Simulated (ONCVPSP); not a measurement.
# Dy: ONCV pseudisation with PBE, scalar-relativistic reference atom.

- Element: Dy (Z = 66)
- Generator: ONCVPSP 4.0.1
- Type: optimised norm-conserving Vanderbilt (ONCV)
- Functional: PBE
- Relativity: scalar-relativistic
- Frozen core: [Xe]
- Valence charge: 12
- Reference configuration: 4f10 6s1.5 6p0.5
- Partial waves: 6s: rc 3.80 bohr, ncon 4, nbas 9, qcut 2.2 1/bohr, 2 projectors, debl 0.7 Ha; 6p: rc 4.00 bohr, ncon 4, nbas 8, qcut 2.1 1/bohr, 1 projector; d scattering state at 0.09 Ha: rc 3.45 bohr, ncon 4, nbas 8, qcut 2.9 1/bohr, 3 projectors, debl 3.2 Ha; 4f: rc 0.80 bohr, ncon 3, nbas 8, qcut 19.1 1/bohr, 2 projectors, debl 2.7 Ha
- Local potential: polynomial inside 0.80 bohr (lpopt 5, dvloc0 2 Ha)
- Core correction: polynomial model core, fcfact 0.3

Does the generator finish with these settings?

No. ONCVPSP 4.0.1 stopped with "sratom123: lschfb convergence ERROR n,l,iter= 4 3 4": the all-electron bound-state solver failed for one shell.

Time and hardware: the ONCVPSP run behind this lasted 0.06 s of wall time on one thread (processor not recorded). Command: `oncvpsp.x < Dy.dat > Dy.out`.
